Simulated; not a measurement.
Reactions of C3H6AlCl, SMILES `C=[C](Cl)[AlH][CH3]`.

Gas-phase electronic energies from the program, PBE0-D4/def2-TZVP geometries. CCSD(T)/CBS is the MP2 limit (def2-TZVPP, def2-QZVPP) plus CCSD(T) − MP2 in def2-TZVPP, frozen cores. This one scheme is used for every species, atoms too. DFT in def2-TZVPP. No spin–orbit coupling; open shells (•) take unrestricted orbitals. Spin–orbit coupling would lower the free atoms: a little for Al, C, Cl. def2 core potentials past Kr. Bonds to I, Te are less sure, by a few kJ/mol each and by 10 to 20 or more in all where they break to atoms, as the def2 sets lack core-valence functions. One conformer a species, not always the lowest. Close contacts that the SMILES don't draw, and that count in the energies: S···Al 2.56 Å in `[CH3][AlH][O]CS`.

| reaction | B2PLYP (eV) |
| --- | --- |
| `C=[C](Cl)[AlH][CH3]` → Al• + 3 C• + Cl• + 6 H• | 40.86 |
| `C=[C](Cl)[AlH][CH3]` + `BC(B)=C` → `B[C](=C)[AlH][CH3]` + `BC(=C)Cl` | 0.00 |
| `C=[C](Cl)[AlH][CH3]` + `OCS` → `[CH3][AlH][O]CS` + `C=CCl` | -1.57 |
| `C=[C](Cl)[AlH][CH3]` + `[SiH3][TeH]` → `[CH3][AlH][Te][SiH3]` + `C=CCl` | -1.17 |
| `C=[C](Cl)[AlH][CH3]` + H–F → `C=[C](Cl)[AlH][F]` + CH₄ | -2.09 |
| `C=[C](Cl)[AlH][CH3]` + `O[SiH3]` → `C=C(Cl)O[SiH3]` + `[CH3][AlH2]` | 0.79 |
| `C=[C](Cl)[AlH][CH3]` + HI → `C=C(Cl)I` + `[CH3][AlH2]` | 0.78 |

(1) Give the CCSD(T)/CBS values in the same order. (Best estimate.)

Largest T1 diagnostic: 0.018, for Al•.

## Answers

(1) The calculation gave: 41.31, 0.01, -1.55, -1.22, -1.98, 0.86, 0.76 eV.

Wall-clock times of runs on species here (2 to 13 atoms): PBE0-D4/def2-TZVPP single point (17 runs), 0.15 to 7.5 s each; PBE0-D4/def2-TZVP relaxation (17 runs), 0.76 s to 3.6 min each; MP2/def2-QZVPP single point (12 runs), 4.3 to 45 s each; CCSD(T)/def2-TZVPP single point (17 runs), 0.25 s to 5.4 min each. They ran on 2 to 4 threads of various AMD EPYC, Arm Neoverse and Intel Xeon processors (where recorded). Some hosts were shared with other jobs. The program was a development build.
